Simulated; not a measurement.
Species: CH2AlO, SMILES `O=[CH][AlH-]` (charge -1, multiplicity 1).

### Question
Give a relaxed geometry from B3LYP-D3(BJ)/def2-TZVPD.

### Answer
This is not unique; one that fits is the end point of this relaxation (other conformers can exist; outside a Z-matrix the atoms follow the SMILES, hydrogens last).
Cartesian coordinates (Å) in one orientation:
```xyz
5

O     -1.726    -0.628    -0.444
C     -0.622    -0.349    -0.052
Al     1.159    -0.261     0.778
H     -0.484     0.840     0.382
H      1.674     0.397    -0.663
```
